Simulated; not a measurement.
Reactions of C₄H₉Cl₂GaO (`CC(C)(C)[O][Ga]([Cl])[Cl]`).

Isolated molecules relaxed with PBE0-D4/def2-TZVP; ΔE leaves out vibrations. CCSD(T)/CBS is the MP2 limit (def2-TZVPP, def2-QZVPP) plus CCSD(T) − MP2 in def2-TZVPP, frozen cores. This one scheme is used for every species. Functionals use def2-TZVPP. def2 core potentials past Kr. For Ga, I, Ti outer-core shells are correlated without core-valence functions, which leaves a few kJ/mol of doubt a bond. Scalar relativity is left out up to krypton. Each species was taken in one conformer, which may not be the lowest.

```
                                                                                                                   reaction  LDA (SPW92) (kJ/mol)  CCSD(T)/CBS(def2) (kJ/mol)
                `CC(C)(C)[O][Ga]([Cl])[Cl]` + `[F][Ti]([F])([F])[I]` → `CC(C)(C)[O][Ga]([F])[Cl]` + `[F][Ti]([F])([Cl])[I]`                    53                          46
                                         `CC(C)(C)[O][Ga]([Cl])[Cl]` + `O[Si]Cl` → `CC(C)(C)O[Si]Cl` + `[OH][Ga]([Cl])[Cl]`                     1                           1
                                                      `CC(C)(C)[O][Ga]([Cl])[Cl]` + HI → `[Cl][Ga]([Cl])[I]` + tert-butanol                   -65                         -69
                                `CC(C)(C)[O][Ga]([Cl])[Cl]` + `CC(C)O[SiH3]` → `[SiH3][O][Ga]([Cl])[Cl]` + `CC(C)OC(C)(C)C`                    -4                          -9
                                                      `CC(C)(C)[O][Ga]([Cl])[Cl]` + HI → `CC(C)(C)I` + `[OH][Ga]([Cl])[Cl]`                   -19                         -36
`CC(C)(C)[O][Ga]([Cl])[Cl]` + `[F][Ga-]1([Cl])[O]C=CC=[O+]1` → `[Cl][Ga-]1([Cl])[O]C=CC=[O+]1` + `CC(C)(C)[O][Ga]([F])[Cl]`                     3                           4
                                                  `CC(C)(C)[O][Ga]([Cl])[Cl]` + CH₃SH → `C[S][Ga]([Cl])[Cl]` + tert-butanol                   -39                         -35
```

Largest T1 diagnostic: 0.023, for `[F][Ti]([F])([Cl])[I]`.

Wall-clock times of runs on species here (2 to 24 atoms): PBE0-D4/def2-TZVPP single point (18 runs), 0.35 to 9.5 s each on 2 to 4 threads, plus one NVIDIA H100 GPU for 7 of the runs; PBE0-D4/def2-TZVP vibrational analysis (14 runs), 3.6 s to 4.3 min each on 2 to 4 threads, plus one NVIDIA H100 GPU for 4 of the runs. They ran on various AMD EPYC, Arm Neoverse and Intel Xeon processors (where recorded). Some hosts and some GPUs were shared, and the program was a development build.
